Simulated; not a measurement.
Consider the hydrogen abstraction from the Si–H bond: `N#C[SiH2]Cl` + H• → `N#C[SiH]Cl`• + H₂.

Gas-phase electronic energies from the program, PBE0-D4/def2-TZVP geometries. CCSD(T)/CBS adds triple-zeta CCSD(T) − MP2 to the extrapolated MP2 energy (def2 sets, frozen cores). This one scheme is used for every species, atoms too. DFT in def2-TZVPP. B3LYP here is the variant with VWN-RPA as its local correlation; programs differ in this. HSE06 is defined as in plane-wave codes. Open shells (•) are unrestricted, without spin–orbit coupling.

Q: Is it downhill or uphill in electronic energy at CCSD(T)/CBS, and by how much? (Estimate.)

A: Computed: Downhill: ΔE = -51.0 kJ/mol.

Q: What do these levels give: PBE-D4, B97M-V, BHLYP-D4, ωB97X-V, B3LYP, r2SCANh, HSE06, BHLYP, MP2/def2-SVP, CCSD(T)/def2-SVP, HF/def2-QZVPP, HF/CBS(def2)? (Estimate.)

A: The calculation gave: PBE-D4 -64.9, B97M-V -58.0, BHLYP-D4 -55.1, ωB97X-V -45.7, B3LYP -68.4, r2SCANh -67.3, HSE06 -56.3, BHLYP -55.2, MP2/def2-SVP -20.9, CCSD(T)/def2-SVP -43.9, HF/def2-QZVPP -27.4, HF/CBS(def2) -27.4 kJ/mol.

Largest T1 diagnostic among the species: 0.022.

From PBE to PBE0 (25 % exact exchange), in def2-TZVPP and without D4, ΔE moves by +9.2 kJ/mol. Leaving LDA and LC-ωPBE aside and taking each functional with its dispersion term where it has one, the values, not all of them listed here, spread over 30.5 kJ/mol, from BLYP-D4 to ωB97X-V. LDA lies +3.1 kJ/mol from PBE without D4.

Wall times of runs on species here (2 to 6 atoms): CCSD(T)/def2-QZVPP single point, 0.15 s; CCSD(T)/def2-SVP single point (3 runs), 0.1 to 3.8 s each; BHLYP-D4/def2-TZVPP single point (3 runs), 0.1 to 4.1 s each; wB97X-V/def2-TZVPP single point (3 runs), 0.15 to 11 s each; MP2/def2-QZVPP single point (2 runs), 11 to 31 s each; PBE0-D4/def2-TZVP vibrational analysis (3 runs), 0.15 to 67 s each. They ran on 2 threads (processor not recorded). The program was a development build.
